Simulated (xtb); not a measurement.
CF3O3S (SMILES O=S(=O)([O-])C(F)(F)F), charge -1, singlet, geometry from GFN2-xTB.

xtb was given this input:
```
$ xtb mol.xyz --gfn 0 --chrg -1 --etemp 1000 --json

# file mol.xyz
8

O      1.43759940    -0.31893974     1.17113549
S      0.92357543    -0.03591358    -0.15049648
O      1.20167442     1.28840781    -0.66027026
O      1.03510126    -1.11234754    -1.10960410
C     -0.92892797     0.03612172     0.15136868
F     -1.26275110     0.99198614     1.03329425
F     -1.40924817    -1.11942013     0.63811600
F     -1.61673848     0.29420318    -0.97256107
```

Q: What does this run give for the HOMO-LUMO gap, partial charges in atom order, total energy (a free energy at this electronic temperature)?

A: 
The HOMO-LUMO gap is 6.97 eV and the partial charges in atom order is O1 -0.60, S2 1.03, O3 -0.60, O4 -0.60, C5 0.56, F6 -0.27, F7 -0.27, F8 -0.27. The total energy (a free energy at this electronic temperature) is -28.251224 Ha.
